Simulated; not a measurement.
Someone proposes this structure and relaxes it. [HfCl3(OSiH3)]+ (intended: bonds 3 Cl–Hf, 1 Hf–O, 3 H–Si, 1 O–Si), bond Hf1-Cl4 stretched by 0.9 A.

```xyz
9

Hf     0.3877     0.5747     1.3357
Cl     2.1666     1.6443     2.2052
Cl    -0.7146    -0.2991     3.0867
Cl    -1.5135     2.7552     0.1015
O      0.7036    -0.6437    -0.0245
Si    -0.1031    -0.9454    -1.4034
H     -1.4620    -1.3873    -1.0377
H      0.6606    -1.9959    -2.0715
H     -0.1257     0.2973    -2.1922
```
Charge +1, spin multiplicity 2.

### Question
Where does a relaxation with B3LYP (VWN5)/def2-TZVP with def2 ECPs, unrestricted take it?

### Answer
After 28 energy evaluations the energy has fallen by 1.46 eV and the intended bonding is kept: the stretched Hf1–Cl4 bond shortens again and the Hf–O–Si unit opens to nearly linear. This lengthens Hf1···Si6 (3.17 → 3.65 Å), a contact across the oxygen that falls within the distance cutoff at the start but is not a bond. The end point (Cs): minimum.

Final geometry:
```xyz
9

Hf     0.0432     0.9581     1.4989
Cl     2.3076     1.5710     1.5913
Cl    -0.5939    -0.4170     3.2512
Cl    -1.3743     2.7702     1.2262
O      0.0427    -0.1190    -0.1977
Si     0.0217    -0.9980    -1.5869
H     -1.4841    -1.3577    -1.5657
H      0.7785    -2.2567    -1.4462
H      0.2582    -0.1509    -2.7712
```

At the end point <S²> = 0.76. Spin–orbit coupling is left out, which matters for heavy atoms. The multiplicity was held at 2; other spin states were not compared, and one may lie lower. Bonds are judged by distance (1.2 times the sum of covalent radii, 1.32 for bridging hydrogen, 1.5 where pieces are held stiffly; atoms across a flat four-ring of two O, N, S or halogen bridges, and doubly bridged s-block atoms, are not joined).
